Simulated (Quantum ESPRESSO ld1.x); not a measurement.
Results of a calculation; reference values are marked as such.
Rn4+, 82 electrons, occupied as [Hg] 6p2.

Level of theory: Dirac Kohn-Sham, revPBE, spin-unpolarised, spherical densities, point nucleus; open shells fill j = l - 1/2 first (ld1.x of Quantum ESPRESSO 7.5).

Energy parts (hartree):
total: -23618.30
kinetic: 28039.59
electron-nucleus: -60098.76
Hartree: 8864.41
exchange-correlation: -423.53

Orbitals (lengths in bohr, moments of r in powers of bohr; r(90%) holds 90 % of the orbital's charge):
orbital  occ.  eigenvalue (hartree)      <r>   <1/r>  r(90%)
1s1/2       2              -3619.84  0.01503   109.5  0.0277
2s1/2       2              -659.777  0.06249   27.30  0.0984
2p1/2       2              -634.638  0.05102   27.21  0.0857
2p3/2       4              -533.518  0.06045   21.08  0.0982
3s1/2       2              -162.964   0.1625   9.984   0.240
3p1/2       2              -151.607   0.1532   9.884   0.231
3p3/2       4              -128.734   0.1703   8.274   0.255
3d3/2       4              -110.392   0.1475   8.175   0.229
3d5/2       6              -105.605   0.1526   7.830   0.236
4s1/2       2              -40.0407   0.3563   4.258   0.511
4p1/2       2              -35.0427   0.3563   4.145   0.517
4p3/2       4              -29.2937   0.3915   3.590   0.566
4d3/2       4              -21.2326   0.3923   3.401   0.583
4d5/2       6              -20.1619   0.4033   3.280   0.599
4f5/2       6              -9.64084   0.4043   2.975   0.635
4f7/2       8              -9.38201   0.4101   2.929   0.643
5s1/2       2              -8.93810   0.7692   1.823    1.09
5p1/2       2              -7.12952   0.8110   1.705    1.16
5p3/2       4              -5.92687   0.8944   1.503    1.28
5d3/2       4              -3.33485    1.049   1.256    1.54
5d5/2       6              -3.17025    1.081   1.213    1.59
6s1/2       2              -2.23941    1.749  0.7482    2.48
6p1/2       2              -1.75684    1.960  0.6607    2.80
6p3/2       0              -1.56435    2.154  0.5934    3.07

The highest occupied level is 6p1/2 at -47.806 eV. For comparison, the ionisation energy in NIST's Atomic Spectra Database is 53 eV (theoretical). In exact Kohn-Sham theory the highest level is minus the ionisation energy, but local and semilocal functionals leave it too shallow, through self-interaction and a potential that decays too fast; potentials with the right tail come closer. The density falls to 0.001 e/bohr^3 at r = 3.45 bohr. Summed over all electrons, <r^2> = 41.23 bohr^2, which gives a Langevin (diamagnetic) susceptibility term of -32.7 x 10^-6 cm^3/mol.

Beside tabulated values, note that spin-unpolarised runs miss the spin-polarisation part of the exchange energy of open shells.

Timing: the run behind this needed 1.2 s of wall time on one thread (processor not recorded).
